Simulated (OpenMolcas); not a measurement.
## Ionisation energies of curium

- Program: OpenMolcas 26.06
- Basis: ANO-RCC-VDZP [8s7p5d3f1g]
- Scalar Hamiltonian: DKH2, point nucleus
- Spin-orbit coupling: RASSI with atomic mean-field integrals over the reference wave functions, term energies averaged over their components

Active shells in each charge state: the valence f shell, with orbitals averaged over the low states. Where CASPT2's correlated closed shells are named, they are those of the first ion.

A. CASSCF
B. SS-CASPT2, IPEA 0.25 Eh, imaginary shift 0.1 Eh (closed shells correlated: 6s 6p)
C. SS-CASPT2, IPEA 0.25 Eh, imaginary shift 0.1 Eh (closed shells correlated: 5d 6s 6p)
D. SS-CASPT2, IPEA 0 Eh, imaginary shift 0.1 Eh (closed shells correlated: 6s 6p)

Energies in eV between the lowest computed levels, named as in B; reference values from the NIST Atomic Spectra Database with their kind.

| From | To | A | B | C | D | Spin-orbit share in B | Reference |
| --- | --- | --- | --- | --- | --- | --- | --- |
| Cm2+ 5f8 7F6 | Cm3+ 5f7 8S* 7/2 | 17.732 | 20.934 | 21.074 | 21.040 | +0.944 | 20.100 (semi-empirical) |
| Cm3+ 5f7 8S* 7/2 | Cm4+ 5f6 7F0 | 35.995 | 38.110 | 38.158 | 38.227 | -1.771 | 37.700 (semi-empirical) |
| Cm4+ 5f6 7F0 | Cm5+ 5f5 6H* 5/2 | 52.824 | 54.744 | 54.745 | 54.784 | -0.287 | 51.000 (theoretical) |
| Cm5+ 5f5 6H* 5/2 | Cm6+ 5f4 5I4 | 69.905 | 71.513 | 71.536 | 71.581 | -0.268 | 69.100 (theoretical) |

The lowest level within the active space need not be the ion's true ground level.

* marks odd parity.

Time and hardware: the OpenMolcas run behind this needed 16 min of wall time on one thread (processor not recorded).
